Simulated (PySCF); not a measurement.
# Basis-set dependence of population analyses: `[SiH3][C@@H]1C=C(Cl)C1`

C₄H₇ClSi.
SMILES with atom numbers: `[SiH3:1][C@@H:2]1[CH:3]=[C:4]([Cl:5])[CH2:6]1` (hydrogens: H7, H8, H9 on Si1; H10 on C2; H11 on C3; H12, H13 on C6)

Geometry (PBE0-D3(BJ)/def2-SVP, Å), atoms numbered from 1 in this order:
```
atom  x, y, z in Å
Si1   -1.834    0.106    0.278
C2     0.023    0.211    0.623
C3     0.826    1.099   -0.306
C4     1.531    0.064   -0.786
Cl5    2.746   -0.092   -1.980
C6     0.878   -0.981    0.068
H7    -2.470   -0.926    1.154
H8    -2.047   -0.269   -1.154
H9    -2.488    1.425    0.540
H10    0.192    0.404    1.697
H11    0.815    2.172   -0.508
H12    1.531   -1.456    0.817
H13    0.327   -1.765   -0.478
```

PBE0 throughout (PySCF), one geometry, spherical d and f functions. Isolated species at its PBE0-D3(BJ)/def2-SVP geometry, gas phase. Atoms taken as equivalent share a column and are averaged. The first 7 of 11 kinds of atom are listed.

Mulliken charges (e):

| basis | functions | Si1 | C2 | C3 | C4 | Cl5 | C6 | H7/H8/H9 |
| --- | --- | --- | --- | --- | --- | --- | --- | --- |
| STO-3G | 45 | +0.543 | -0.212 | -0.089 | -0.001 | -0.101 | -0.145 | -0.115 |
| 6-31G | 76 | +0.546 | -0.539 | -0.085 | -0.274 | +0.168 | -0.319 | -0.100 |
| pcSseg-0 | 76 | +0.595 | -0.918 | -0.112 | -0.218 | +0.106 | -0.395 | -0.048 |
| 6-31G* | 106 | +0.358 | -0.392 | -0.136 | -0.079 | +0.023 | -0.373 | -0.063 |
| cc-pVDZ | 127 | +0.248 | -0.218 | +0.056 | -0.141 | -0.087 | +0.082 | -0.044 |
| def2-SVP | 127 | +0.396 | -0.344 | -0.078 | +0.012 | -0.096 | +0.076 | -0.068 |
| aug-cc-pVDZ | 209 | -0.648 | +0.486 | +0.599 | -0.151 | -0.198 | +0.379 | +0.265 |
| 6-311+G(2d,p) | 220 | +0.360 | +0.292 | -0.726 | +0.672 | +0.049 | -1.030 | -0.057 |
| def2-TZVP | 240 | +0.124 | -0.106 | -0.177 | -0.024 | -0.087 | -0.145 | -0.022 |
| cc-pVTZ | 286 | +0.152 | -0.123 | -0.170 | +0.014 | -0.103 | -0.130 | -0.025 |
| IGLO-III | 298 | +0.696 | -0.190 | -0.206 | +0.019 | +0.050 | -0.276 | -0.169 |
| pcSseg-2 | 328 | +0.561 | -0.283 | -0.042 | -0.054 | -0.112 | +0.055 | -0.129 |

IAO charges (e):

```tsv
basis	functions	Si1	C2	C3	C4	Cl5	C6	H7/H8/H9
STO-3G	45	+0.636	-0.357	-0.135	-0.075	-0.005	-0.252	-0.121
6-31G	76	+0.439	-0.346	-0.164	-0.040	-0.020	-0.267	-0.076
pcSseg-0	76	+0.436	-0.375	-0.155	-0.054	-0.006	-0.266	-0.071
6-31G*	106	+0.565	-0.361	-0.163	-0.035	-0.017	-0.252	-0.110
cc-pVDZ	127	+0.558	-0.357	-0.172	-0.030	-0.014	-0.254	-0.109
def2-SVP	127	+0.579	-0.361	-0.171	-0.030	-0.005	-0.249	-0.115
aug-cc-pVDZ	209	+0.560	-0.359	-0.176	-0.028	-0.018	-0.259	-0.109
6-311+G(2d,p)	220	+0.592	-0.369	-0.176	-0.034	-0.012	-0.260	-0.117
def2-TZVP	240	+0.602	-0.373	-0.176	-0.034	-0.009	-0.260	-0.119
cc-pVTZ	286	+0.586	-0.369	-0.176	-0.031	-0.013	-0.261	-0.116
IGLO-III	298	+0.601	-0.372	-0.178	-0.034	-0.008	-0.261	-0.119
pcSseg-2	328	+0.600	-0.372	-0.175	-0.033	-0.011	-0.261	-0.119
```

Hirshfeld charges (e):

| basis | functions | Si1 | C2 | C3 | C4 | Cl5 | C6 | H7/H8/H9 |
| --- | --- | --- | --- | --- | --- | --- | --- | --- |
| STO-3G | 45 | +0.349 | -0.059 | -0.049 | +0.046 | -0.131 | -0.016 | -0.080 |
| 6-31G | 76 | +0.272 | -0.095 | -0.053 | -0.001 | -0.056 | -0.052 | -0.073 |
| pcSseg-0 | 76 | +0.298 | -0.092 | -0.059 | -0.002 | -0.036 | -0.061 | -0.074 |
| 6-31G* | 106 | +0.274 | -0.097 | -0.049 | +0.007 | -0.063 | -0.050 | -0.075 |
| cc-pVDZ | 127 | +0.296 | -0.101 | -0.054 | +0.005 | -0.043 | -0.062 | -0.078 |
| def2-SVP | 127 | +0.303 | -0.102 | -0.060 | +0.005 | -0.031 | -0.067 | -0.079 |
| aug-cc-pVDZ | 209 | +0.305 | -0.119 | -0.062 | -0.005 | -0.028 | -0.079 | -0.075 |
| 6-311+G(2d,p) | 220 | +0.309 | -0.118 | -0.061 | -0.011 | -0.028 | -0.074 | -0.077 |
| def2-TZVP | 240 | +0.302 | -0.115 | -0.059 | -0.003 | -0.033 | -0.074 | -0.076 |
| cc-pVTZ | 286 | +0.299 | -0.112 | -0.057 | +0.001 | -0.038 | -0.072 | -0.076 |
| IGLO-III | 298 | +0.302 | -0.116 | -0.066 | -0.008 | -0.016 | -0.082 | -0.074 |
| pcSseg-2 | 328 | +0.308 | -0.118 | -0.061 | -0.003 | -0.030 | -0.079 | -0.077 |

Some averages cover members that differ in this geometry, most widely: H7/H8/H9, Mulliken in aug-cc-pVDZ +0.250 to +0.289 e.

**Question.** Which scheme is steadiest as the basis changes?

**Answer.** Largest range over the bases for any column: Hirshfeld 0.11 e, IAO 0.20 e, Mulliken 1.41 e. Hirshfeld charges move least and Mulliken charges most, counted in e. Without the minimal STO-3G basis the ranges are Hirshfeld 0.05, IAO 0.17, Mulliken 1.41 e.

**Question.** How much do the charges still move between the two largest bases, IGLO-III and pcSseg-2?

**Answer.** At most, over all atoms: Mulliken 0.332 e, IAO 0.004 e, Hirshfeld 0.014 e.

**Question.** What do the same runs give for the total energy, the frontier levels and the dipole moment?

**Answer.** 
```
        basis  energy (Eh)  HOMO (eV)  LUMO (eV)  μ (D)
       STO-3G    -895.6148      -5.17       3.05   2.26
        6-31G    -905.6725      -6.91       0.27   1.62
     pcSseg-0    -904.5698      -7.19      -0.03   1.59
       6-31G*    -905.7658      -6.84       0.25   1.39
      cc-pVDZ    -905.8190      -6.92       0.10   1.27
     def2-SVP    -905.4597      -6.93       0.07   1.17
  aug-cc-pVDZ    -905.8287      -7.01      -0.26   1.37
6-311+G(2d,p)    -905.8696      -7.01      -0.25   1.34
    def2-TZVP    -905.8841      -6.98      -0.12   1.27
      cc-pVTZ    -905.8894      -6.98      -0.07   1.30
     IGLO-III    -905.8836      -6.96      -0.12   1.18
     pcSseg-2    -905.8998      -7.02      -0.19   1.35
```

The dipole is fixed by the density alone, so its range of 1.09 D shows that the density itself changes with the basis, not only its division among atoms.

Time and hardware: 12 timed runs behind this (inputs of 13 atoms) took 6.1 to 92 s of wall time each (median 31 s), on one thread of Arm Neoverse N1. Among them: PBE0/STO-3G NMR shielding, 6.1 s; PBE0/6-31G NMR shielding, 12 s; PBE0/def2-SVP NMR shielding, 17 s; PBE0/aug-cc-pVDZ NMR shielding, 42 s; PBE0/IGLO-III NMR shielding, 66 s; PBE0/pcSseg-2 NMR shielding, 92 s. Each time covers all that its run computed. The hosts were shared with other jobs.
